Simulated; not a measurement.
Isomers

Structures of CH$_{3}$F$_{2}$Si (charge -1), singlet, relaxed at PBE0-D4/def2-TZVPD (vibrations not checked; lower isomers may exist, and structures with a doubtful reference or unclear bonds are left out). Basis: def2-TZVPPD; cores frozen in the correlated methods. B3LYP uses VWN-RPA correlation.

(1) Rank them by CCSD(T) energy, lowest first, and give each one's height above the lowest. Links in brackets join atoms within 1.22 times the sum of their covalent radii (1.1 for two metals). (Judge from chemistry; the value comes from the calculation.)
A.
CH₃F₂Si ([CH2][SiH]([F])[F]), total charge -1
```
7
angstrom
C -0.4288 0.8188 0.0901
Si 0.5258 -0.6243 0.0817
F 1.5964 -0.8802 1.3037
F -0.2265 -2.0778 0.2419
H -0.3601 1.4832 -0.7679
H -1.1024 1.1425 0.8786
H 1.3564 -0.7894 -1.1558
```
B.
CH₃F₂Si ([CH3][Si]([F])[F]), total charge -1
```
7
angstrom
F 1.3726 -0.9628 1.3426
C -0.1046 0.5557 -0.3451
F -0.9696 -1.7451 0.7925
Si 0.4300 -1.2776 -0.0139
H -0.8946 0.5911 -1.1052
H -0.4785 1.0296 0.5730
H 0.7455 1.1389 -0.7200
```
C.
CH₃F₂Si ([F][CH2][SiH][F]), total charge -1
```
7
angstrom
F 0.5867 0.7437 -1.3709
C -0.1414 0.7590 -0.1428
Si -0.3275 -0.8681 0.8861
F -1.1011 -1.8649 -0.2339
H -1.1273 1.1751 -0.3943
H 0.3619 1.4959 0.5023
H 1.1229 -1.3371 0.6363
```

(2) Do PBE-D4, r2SCAN-D4, PBE0-D4, B3LYP-D4, wB97M-V, HF, MP2 give the same order? (Judge from chemistry; the calculation decides.)

T1 diagnostic: at most 0.015.

For scale, one of the runs: CCSD(T)/def2-TZVPPD, 216 basis functions, launched by `dft run in.yaml --threads 2 --pin off --events-out ev --progress --plain --max-ram 4352MiB`. The run took 2.5 min on 2 CPU threads of an Arm Neoverse V1 (shared host), with 3.3 GiB of host memory at its peak.

Answers

(1) The calculation gives: B (0.00 kcal/mol), A (5.56 kcal/mol), C (61.18 kcal/mol). Heights count from the lowest.

(2) The calculation gives: All do.
